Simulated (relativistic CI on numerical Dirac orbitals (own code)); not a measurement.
## Sensitivity of the levels of Fm41+ to α and to the nuclear radius

These numbers are calculated, not measured: Dirac-Coulomb-Breit CI, separate exchange-only KLI orbitals for each configuration, derivatives by finite differences, unscaled Slater integrals, QED left out (own radial code, finite nucleus).

Configuration list (outside the closed core [Ar] 3d10 4s2): 4p6 4d10 4f13, 4p6 4d9 4f14, 4p6 4d10 4f12 5s, 4p6 4d10 4f11 5s2, 4p6 4d10 4f12 5p, 4p5 4d10 4f14, 4p6 4d10 4f12 5d, 4p6 4d9 4f13 5s. Levels of other configurations are missing.

With x = (α/α₀)² − 1 an excitation energy changes as ω = ω₀ + qx; K = 2q/ω₀ is the relative enhancement. Terms are leading LS components, so labels can repeat. The field-shift factor is F = δν/δ⟨r²⟩ for the transition from the lowest level.

Lowest level 4p6 4d10 4f13 2F°_7/2.

| Level | ω₀ (cm⁻¹) | q (cm⁻¹) | K | F (GHz/fm²) |
| --- | --- | --- | --- | --- |
| 4p6 4d10 4f13 2F°_5/2 | 156442 | 144300 | 1.84 | 26.7 |
| 4p6 4d10 4f12 5s 4H_13/2 | 2221534 | -2.446e+06 | -2.2 | 9690 |
| 4p6 4d10 4f12 5s 2H_11/2 | 2236644 | -2.438e+06 | -2.18 | 9660 |
| 4p6 4d10 4f12 5s 4F_9/2 | 2239925 | -2.446e+06 | -2.18 | 9690 |
| 4p6 4d10 4f12 5s 2F_7/2 | 2249551 | -2.441e+06 | -2.17 | 9670 |
| 4p6 4d10 4f12 5s 2D_5/2 | 2297961 | -2.441e+06 | -2.12 | 9680 |
| 4p6 4d10 4f12 5s 2D_3/2 | 2300278 | -2.437e+06 | -2.12 | 9680 |
| 4p6 4d10 4f12 5s 4H_11/2 | 2378449 | -2.3e+06 | -1.93 | 9700 |
| 4p6 4d10 4f12 5s 4H_9/2 | 2378899 | -2.299e+06 | -1.93 | 9710 |
| 4p6 4d10 4f12 5s 4P_1/2 | 2387660 | -2.43e+06 | -2.04 | 9690 |
| 4p6 4d10 4f12 5s 4F_7/2 | 2394418 | -2.3e+06 | -1.92 | 9720 |
| 4p6 4d10 4f12 5s 2G_9/2 | 2398605 | -2.298e+06 | -1.92 | 9700 |
| 4p6 4d10 4f12 5s 4F_5/2 | 2404480 | -2.297e+06 | -1.91 | 9700 |
| 4p6 4d10 4f12 5s 2F_7/2 | 2406519 | -2.294e+06 | -1.91 | 9690 |
| 4p6 4d10 4f12 5s 4P_5/2 | 2450505 | -2.296e+06 | -1.87 | 9710 |
| 4p6 4d10 4f12 5s 4F_3/2 | 2453897 | -2.295e+06 | -1.87 | 9710 |
| 4p6 4d10 4f12 5s 2I_13/2 | 2462435 | -2.306e+06 | -1.87 | 9710 |
| 4p6 4d10 4f12 5s 2I_11/2 | 2464064 | -2.303e+06 | -1.87 | 9700 |
| 4p6 4d10 4f12 5s 4P_3/2 | 2483025 | -2.296e+06 | -1.85 | 9710 |
| 4p6 4d10 4f12 5s 2P_1/2 | 2493605 | -2.293e+06 | -1.84 | 9690 |
| 4p6 4d10 4f12 5s 4H_7/2 | 2541145 | -2.156e+06 | -1.7 | 9740 |
| 4p6 4d10 4f12 5s 2H_9/2 | 2549652 | -2.151e+06 | -1.69 | 9720 |
| 4p6 4d10 4f12 5s 2D_3/2 | 2594883 | -2.16e+06 | -1.66 | 9730 |

At this charge energies of transitions that change n are usually good to better than 1 %, and those within a shell (Δn = 0) to a few per cent.
